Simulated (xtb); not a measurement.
Species: CH3AlF, SMILES `[CH3][Al-][F]` (charge -1, multiplicity 1).

### Question
Give a relaxed geometry from GFN2-xTB (xtb 6.7.1).

### Answer
Several could match; the one computed here: the end point of this relaxation (other conformers can exist; outside a Z-matrix the atoms follow the SMILES, hydrogens last).
Z-matrix (Å, degrees):
```
C
H 1 1.1090
H 1 1.1095 2 104.91
H 1 1.1114 2 104.18 3 109.13
Al 1 2.1689 2 116.93 4 120.19
F 5 1.7685 1 95.10 2 61.74
```
